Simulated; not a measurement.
Pa71+, configuration [Ar] 3d2 (the NIST ground configuration). All-electron calculation, scalar-relativistic Kohn-Sham, PBE, spin-polarised, spherical densities, finite nucleus; open shells are filled with parallel spins first (spin-orbit coupling, left out, can overturn this in heavy ions); Fermi nuclear charge, rms radius 5.6995 fm. Program: a radial shooting solver on a logarithmic mesh with Libxc functionals.

Unscreened Slater integrals over Kohn-Sham orbitals (eV). They are taken over the spin-up orbitals.

| integral | value |
|---|---|
| F0(3d,3d) | 190.51 |
| F2(3d,3d) | 98.733 |
| F4(3d,3d) | 63.939 |
| F0(3d,3p) | 176.97 |
| F2(3d,3p) | 84.784 |
| G1(3d,3p) | 89.653 |
| G3(3d,3p) | 60.345 |
| F0(3d,3s) | 178.07 |
| G2(3d,3s) | 72.820 |
| F0(3d,2p) | 240.51 |
| F2(3d,2p) | 73.619 |
| G1(3d,2p) | 69.902 |
| G3(3d,2p) | 40.256 |
| F0(3p,3p) | 169.39 |
| F2(3p,3p) | 84.247 |
| F0(3p,3s) | 169.93 |
| G1(3p,3s) | 110.57 |
| F0(3p,2p) | 224.72 |
| F2(3p,2p) | 57.884 |
| G0(3p,2p) | 23.484 |
| G2(3p,2p) | 25.940 |
| F0(3s,3s) | 170.88 |
| F0(3s,2p) | 223.05 |
| G1(3s,2p) | 23.661 |
| F0(2p,2p) | 462.19 |
| F2(2p,2p) | 217.19 |

Derived for the open shells (J is the average intra-shell exchange parameter used in DFT+U). 3d: Racah B = F2/49 - 5 F4/441 = 1.290 eV, C = 35 F4/441 = 5.075 eV, C/B = 3.93, F4/F2 = 0.648, J = (F2 + F4)/14 = 11.62 eV.

The calculation behind this took 0.13 s on one thread (processor not recorded).
